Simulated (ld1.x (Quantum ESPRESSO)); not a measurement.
Pseudopotential generation for Fe: TM, PBEsol, scalar-relativistic.

- Element: iron (Fe)
- Generator: ld1.x (Quantum ESPRESSO) 7.5
- Type: norm-conserving Troullier–Martins (Kleinman–Bylander form)
- Functional: PBEsol
- Relativity: scalar-relativistic
- Frozen core: [Ne] 3s2
- Valence charge: 14
- Reference configuration: 3p6 3d6 4s1 4p1
- Partial waves: 4s (bound): rc 2.60 bohr; 3p (bound): rc 0.70 bohr; 3d (bound): rc 1.50 bohr
- Local potential: the d channel
- Core correction: none

Occupied shells without a wave of their own: 4p. They enter only through the test configuration that unscreens the potential.

Results:

| Quantity | Value |
| --- | --- |
| Cutoffs needed | 160 Ry and 300 Ry (the cutoffs (Ry, on a coarse ladder) from which the occupation-weighted sum of valence levels, in a spherical-Bessel basis at the reference potential, stays within 10 and 1 mRy of its value at 400 Ry) |
| Ghost test | ghost state, extra bound levels that the all-electron valence spectrum of the same l lacks: s at -195.7 eV; a true bound ghost makes a file unfit for plane-wave use (spherical-Bessel basis up to 400 Ry, 20 bohr box) |
| Largest excitation error | +535 meV (all-electron minus pseudo) for 3p6 3d5 4s0 4p0, out of 7 test configurations |

Generation and tests took about 2.4 s on one core of a shared server CPU.
